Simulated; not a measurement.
A set of 12 reactions (redistribution), with CCSD(T)/CBS values in kJ/mol:

| reaction | ΔE |
| --- | --- |
| `[CH3][AlH][N]([SiH3])[SiH3]` + `[NH2][Mo](=[S])(=[S])[Cl]` → `[NH2][AlH][N]([SiH3])[SiH3]` + `[CH3][Mo](=[S])(=[S])[Cl]` | -13.2 |
| `CO[SiH2]BO` + `OC#C[SiH3]` → `OBC#CO` + `CO[SiH2][SiH3]` | -30.7 |
| `[CH3][SnH2][AlH2]` + `CB[SiH2]SC` → `CB[SiH2][AlH2]` + `C[S][SnH2][CH3]` | 20.8 |
| `O[CH2][SnH2][SH]` + `[CH3][Al]([CH3])[CH2]F` → `F[CH2][SnH2][SH]` + `[CH3][Al]([CH3])[CH2]O` | 15.6 |
| `[F][Sn]([Cl])([Cl])[Br]` + `Cl[SiH]1CC1` → `[Cl][SnH]([Cl])[Br]` + `F[C@H]1C[Si@@H]1Cl` | 149.9 |
| `FCO[SiH2][SeH]` + `N[SiH2]C(=O)O` → `N[SiH2]C(=O)[SeH]` + `O[SiH2]OCF` | -13.3 |
| `O/C([SiH3])=C/[SiH3]` + `C[Si](C)(O)O` → `C[Si](O)(O)[SiH3]` + `C/C=C(\O)[SiH3]` | 58.4 |
| `F[Si](S)(Cl)Cl` + `O[SiH2][O][GeH3]` → `O[SiH2]O[Si](F)(Cl)Cl` + `[SH][GeH3]` | -79.8 |
| `B[CH](Cl)[GaH][OH]` + `F[SiH2][SiH3]` → `[OH][GaH][SiH2]F` + `BC([SiH3])Cl` | -17.3 |
| `CO[Si](O)(Cl)Cl` + `[Br][Zn][Br]` → `CO[Si](O)(Cl)Br` + `[Cl][Zn][Br]` | 21.6 |
| `BOBF` + `[F][GeH2][GeH3]` → `F[BH][GeH2][F]` + `B[O][GeH3]` | 149.9 |
| `O=C[SiH](O)S` + `COBS` → `CO[SiH](O)C=O` + `SBS` | 6.6 |

Computed with an electronic-structure code on PBE0-D4/def2-TZVP structures; ΔE is electronic, products minus reactants. CCSD(T)/CBS adds triple-zeta CCSD(T) − MP2 to the extrapolated MP2 energy (def2 sets, frozen cores). This one scheme is used for every species. Double bonds are as drawn, so ΔE can hold a change between cis and trans. DFT in def2-TZVPP. B3LYP here is the variant with VWN-RPA as its local correlation; programs differ in this. Elements past krypton have def2 core potentials. For Br, Ga, Ge, Mo, Se, Sn outer-core shells are correlated without core-valence functions, which leaves a few kJ/mol of doubt a bond. Scalar relativity is left out up to krypton. One conformer a species, not always the lowest. Close contacts that the SMILES don't draw, and that count in the energies: Cl···B 2.10 Å in `B[CH](Cl)[GaH][OH]`.

Q: Give the mean, mean absolute and largest difference (level minus CCSD(T)/CBS, kJ/mol) for: PBE0-D4, B3LYP-D4, B2PLYP, PBE, HF/def2-TZVPP, MP2/def2-TZVPP, SCS-MP2/def2-TZVPP, CCSD/def2-TZVPP, CCSD(T)/def2-TZVPP, HF/def2-QZVPP, MP2/def2-QZVPP, SCS-MP2/def2-QZVPP, HF/CBS(def2), CCSD/CBS(def2). (Estimate.)

A: The calculation gave: 
| level | mean | mean absolute | largest |
| --- | --- | --- | --- |
| PBE0-D4 | -0.2 | 5.9 | -14.9 |
| B3LYP-D4 | -1.8 | 4.0 | -11.1 |
| B2PLYP | -0.7 | 2.3 | -5.3 |
| PBE | -0.9 | 7.8 | -16.5 |
| HF/def2-TZVPP | -2.8 | 8.6 | -21.2 |
| MP2/def2-TZVPP | 1.8 | 2.9 | 7.6 |
| SCS-MP2/def2-TZVPP | 0.0 | 2.9 | -6.7 |
| CCSD/def2-TZVPP | -1.7 | 2.7 | -8.4 |
| CCSD(T)/def2-TZVPP | -1.0 | 1.4 | -7.1 |
| HF/def2-QZVPP | -2.9 | 8.2 | -21.9 |
| MP2/def2-QZVPP | 2.3 | 3.2 | 8.9 |
| SCS-MP2/def2-QZVPP | 0.5 | 3.0 | 5.1 |
| HF/CBS(def2) | -3.0 | 8.2 | -22.0 |
| CCSD/CBS(def2) | -0.7 | 2.0 | -5.3 |

The largest T1 diagnostic in the set is 0.025, for `[CH3][Mo](=[S])(=[S])[Cl]` (customary mark 0.02).

CCSD(T)/CBS is a level of theory with its own doubt, and the functionals carry their triple-zeta basis error, so these figures describe this set and don't rank the functionals.

Wall times of runs on species here (3 to 15 atoms): PBE0-D4/def2-TZVPP single point (48 runs), 1.6 to 9 s each on 2 to 4 threads, plus one NVIDIA H100 GPU for 5 of the runs; B3LYP-D4/def2-TZVPP single point (48 runs), 2 to 14 s each on 2 to 4 threads, plus one NVIDIA H100 GPU for 5 of the runs; MP2/def2-QZVPP single point (44 runs), 2.8 to 56 s each on 2 to 4 threads, plus one NVIDIA H100 GPU for 5 of the runs; PBE0-D4/def2-TZVP relaxation (48 runs), 7 s to 2.8 min each on 2 to 4 threads, plus one NVIDIA H100 GPU for 6 of the runs; CCSD(T)/def2-TZVPP single point (46 runs), 3.3 s to 19 min each on 2 to 4 threads, plus one NVIDIA H100 GPU for 7 of the runs; PBE0-D4/def2-TZVP vibrational analysis (31 runs), 22 s to 4.5 min each on 2 to 4 threads, plus one NVIDIA H100 GPU for one of the runs. They ran on various AMD EPYC, Arm Neoverse and Intel Xeon processors (where recorded). Some hosts and some GPUs were shared with other jobs. The program was a development build.
